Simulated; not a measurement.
Tm IV, configuration [Kr] 4d10 4f12.25 5s2 5p5.75 (fractional occupations, a model configuration). Calculated with a radial shooting solver on a logarithmic mesh with Libxc functionals: scalar-relativistic Kohn-Sham, PBEsol, spin-polarised, spherical densities, finite nucleus; open shells are filled with parallel spins first (spin-orbit coupling, left out, can overturn this in heavy ions); Fermi nuclear charge, rms radius 5.2256 fm.

Local quantities along the radius. ELF = 1/(1 + alpha^2) is the electron localisation function; alpha = (tau - tau_W)/tau_unif compares the Pauli kinetic energy density with that of the uniform gas (summed over spins); 4 pi r^2 rho is in e/bohr; r v_xc is r times the local exchange-correlation potential of spin up (hartree bohr). tau is taken from the large components.

r (bohr),ELF,alpha,4 pi r^2 rho,r v_xc
0.001668,0.999,0.02625,12.49,-0.1413
0.002207,0.999,0.02912,18.80,-0.1698
0.00292,0.999,0.03375,27.61,-0.2052
0.003833,0.998,0.04104,38.92,-0.2463
0.005071,0.997,0.05369,53.17,-0.2950
0.00671,0.994,0.07646,68.80,-0.3486
0.008878,0.986,0.1209,83.02,-0.4034
0.01165,0.957,0.2119,91.73,-0.4526
0.01542,0.848,0.4234,92.47,-0.4926
0.0204,0.570,0.8693,86.45,-0.5193
0.02678,0.345,1.377,82.53,-0.5456
0.03543,0.394,1.240,91.44,-0.6224
0.04688,0.637,0.7542,112.5,-0.7550
0.06203,0.743,0.5885,124.7,-0.8636
0.08142,0.585,0.8414,111.8,-0.8989
0.1077,0.344,1.380,94.97,-0.9085
0.1425,0.523,0.9547,104.6,-1.063
0.1886,0.733,0.6043,109.3,-1.209
0.2475,0.520,0.9598,75.98,-1.154
0.3275,0.256,1.706,52.23,-1.094
0.4334,0.632,0.7628,61.64,-1.338
0.5734,0.686,0.6761,53.56,-1.416
0.7527,0.437,1.136,30.07,-1.272
0.9959,0.360,1.333,16.78,-1.167
1.318,0.560,0.8868,10.58,-1.137
1.73,0.540,0.9230,4.895,-0.9764
2.288,0.221,1.876,1.235,-0.6441
3.028,0.018,7.300,0.1527,-0.4361
4.006,0.000,58.78,0.007993,-0.2336

On this mesh the ELF has minima near r = 0.031, 0.11, 0.33, 0.87 bohr, which separate the shells, and maxima near 0.062 (0.74), 0.19 (0.73), 0.50 (0.71), 1.5 (0.59).

Cost: the calculation behind this needed 0.2 s of wall time on one thread of Intel Xeon 6975P-C. The host was shared with other jobs.
